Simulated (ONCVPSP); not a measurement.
Building the ONCV potential for neptunium (LDA (Perdew-Zunger), scalar-relativistic).

| Property | Result |
| --- | --- |
| Element | neptunium |
| Generator | ONCVPSP 4.0.1 |
| Type | optimised norm-conserving Vanderbilt (ONCV) |
| Functional | LDA (Perdew-Zunger) |
| Relativity | scalar-relativistic |
| Frozen core | [Xe] 4f14 5d10 |
| Valence charge | 15 |
| Reference configuration | 5f3.5 6s2 6p6 6d1.5 7s2 |
| Partial waves | 6s+7s: rc 2.55 bohr, ncon 5, nbas 8, qcut 4.6 1/bohr, 2 projectors; 6p: rc 1.75 bohr, ncon 3, nbas 8, qcut 5 1/bohr, 2 projectors, debl 1.5 Ha; 6d: rc 2.65 bohr, ncon 4, nbas 7, qcut 4.3 1/bohr, 3 projectors, debl 2.3 Ha; 5f: rc 1.30 bohr, ncon 3, nbas 7, qcut 7.3 1/bohr, 2 projectors, debl 0.8 Ha |
| Local potential | polynomial inside 0.90 bohr (lpopt 1, dvloc0 3 Ha) |
| Core correction | Teter function, fcfact 6, rcfact 1.2 |

All-electron outer shells of the reference configuration (LDA (Perdew-Zunger), scalar-relativistic, ld1.x):

```tsv
shell	level (eV)	outermost node (bohr)	outermost maximum (bohr)
5d	-106.85	0.42	0.78
6s	-51.63	0.76	1.31
6p	-25.21	0.87	1.58
5f	-5.99	0.43	1.02
7s	-4.68	1.70	3.34
6d	-2.82	1.04	2.32
```

**Question.** Does the generator finish with these settings?

**Answer.** Yes, a potential is produced and its reference levels are reproduced.

**Question.** Does the potential have ghost states?

**Answer.** Ghosts flagged at negative energy: s at -265.3 eV, p at -84.2 eV, f at -625.9 eV; GHOST(+) flagged for d at 121.7 eV. A true bound ghost makes a file unfit for plane-wave use.

**Question.** Tests: 5f4 6s2 6p6 6d1 7s2; 5f4 6s2 6p6 6d1 7s1; 5f4 6s2 6p6 6d1 7s0; 5f4 6s2 6p6 6d2 7s0. Which has the largest error in its energy relative to the reference configuration, and how large is it?

**Answer.** 5f4 6s2 6p6 6d1 7s2, with -24 meV (all-electron minus pseudo) on -1.31 eV.

Cost: the ONCVPSP run behind this took 4.8 s of wall time on one thread (processor not recorded).
